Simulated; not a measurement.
Species: Rf3+. Configuration: [Rn] 5f14 7s1.

Method: scalar-relativistic Kohn-Sham, r2SCAN, spin-polarised, spherical densities, finite nucleus; open shells are filled with parallel spins first (spin-orbit coupling, left out, can overturn this in heavy ions); meta-GGA in the generalised Kohn-Sham scheme; Fermi nuclear charge, rms radius 5.95 fm (estimated from 0.836 A^(1/3) + 0.57 fm); computed with a radial shooting solver on a logarithmic mesh with Libxc functionals.

Energy parts (hartree):
| part | energy |
|---|---|
| total | -38464.0569 |
| kinetic | 48112.3130 |
| electron-nucleus | -99911.7261 |
| Hartree | 13927.1287 |
| exchange-correlation | -591.7725 |

Orbitals (lengths in bohr, moments of r in powers of bohr):
orbital,occ.,eigenvalue (hartree),<r^2>
1s up,1,-5800.413,0.0001811
1s down,1,-5800.413,0.0001811
2s up,1,-1142.199,0.002659
2s down,1,-1142.198,0.002659
2p up,3,-900.0951,0.002577
2p down,3,-900.0948,0.002577
3s up,1,-300.7417,0.01712
3s down,1,-300.7415,0.01711
3p up,3,-235.1522,0.01948
3p down,3,-235.1520,0.01948
3d up,5,-188.7231,0.01647
3d down,5,-188.7229,0.01647
4s up,1,-83.06226,0.07708
4s down,1,-83.06151,0.07708
4p up,3,-61.71015,0.09362
4p down,3,-61.70931,0.09362
4d up,5,-43.92650,0.1011
4d down,5,-43.92559,0.1011
4f up,7,-26.44194,0.09410
4f down,7,-26.44119,0.09410
5s up,1,-20.50533,0.3106
5s down,1,-20.50457,0.3106
5p up,3,-13.62402,0.4051
5p down,3,-13.62330,0.4050
5d up,5,-7.40124,0.5384
5d down,5,-7.39984,0.5383
6s up,1,-3.94190,1.454
6s down,1,-3.94173,1.454
6p up,3,-2.29293,2.313
6p down,3,-2.28919,2.275
5f up,7,-1.70571,1.040
5f down,7,-1.70247,1.033
7s up,1,-1.04721,8.164
7s down,0,-0.96298,8.277

The highest occupied level is 7s up at -28.496 eV. The electron density at the nucleus is 1.95e+07 e/bohr^3 (large components only). The density falls to 0.001 e/bohr^3 at r = 3.81 bohr. For comparison, the ionisation energy in NIST's Atomic Spectra Database is 31.87 eV (theoretical). In exact Kohn-Sham theory the highest level is minus the ionisation energy, but local and semilocal functionals leave it too shallow, through self-interaction and a potential that decays too fast; potentials with the right tail come closer. The spin density at the nucleus is 844.0 e/bohr^3 (1s 3.6, 2s 1.1, 3s 0.9, 4s 0.1, 5s 2.3, 6s 9.6, 7s 826.5). Spin moment in Bohr magnetons: 1.

The run behind this took 0.34 s (wall time) on one thread (processor not recorded).
